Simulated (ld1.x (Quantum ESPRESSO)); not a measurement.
**PBEsol PAW dataset for Ag, scalar-relativistic all-electron reference.**

- Element: silver
- Generator: ld1.x (Quantum ESPRESSO) 7.5
- Type: PAW
- Functional: PBEsol
- Relativity: scalar-relativistic
- Frozen core: [Kr]
- Valence charge: 11
- Reference configuration: 4d10 5s0 5p1
- Partial waves: 5s (bound, empty): rcut 2.30, rcutus 2.60 bohr; 5s channel at 0.05 Ry: rcut 2.30, rcutus 2.60 bohr; 5p (bound): rcut 3.45, rcutus 4.20 bohr; 5p channel at 1.6 Ry: rcut 3.45, rcutus 4.20 bohr; 4d (bound): rcut 1.85, rcutus 2.20 bohr; 4d channel at -1.55 Ry: rcut 1.85, rcutus 2.20 bohr
- Local potential: all-electron potential smoothed inside 2.15 bohr (lloc = -2)
- Core correction: Bessel-smoothed model core inside 2.30 bohr
- Augmentation charge: BESSEL, radius 1.65 bohr

All-electron outer shells of the reference configuration (PBEsol, scalar-relativistic, ld1.x):

```
shell  level (eV)  outermost node (bohr)  outermost maximum (bohr)
   4s      -97.00                   0.44                      0.82
   4p      -60.57                   0.44                      0.87
   4d       -9.45                   0.43                      1.04
   5s       -5.78                   1.11                      2.43
   5p       -1.68                   1.25                      3.53
```

Calculated quality:

```json
{
  "Cutoffs needed": "21 Ry and 35 Ry (the cutoffs (Ry, on a coarse ladder) from which the occupation-weighted sum of valence levels, in a spherical-Bessel basis at the reference potential, stays within 10 and 1 mRy of its value at 400 Ry)",
  "Ghost test": "no extra level below or beside the all-electron valence levels (s, p, d, f tested) (spherical-Bessel basis up to 400 Ry, 20 bohr box)",
  "Largest excitation error": "-1949 meV (all-electron minus pseudo) for 4d7 5s0 5p0, out of 7 test configurations",
  "Lowest eigenvalue of the overlap operator": "0.39 (s channel)"
}
```

Generation and tests took about 3.7 s on one core of a shared server CPU.
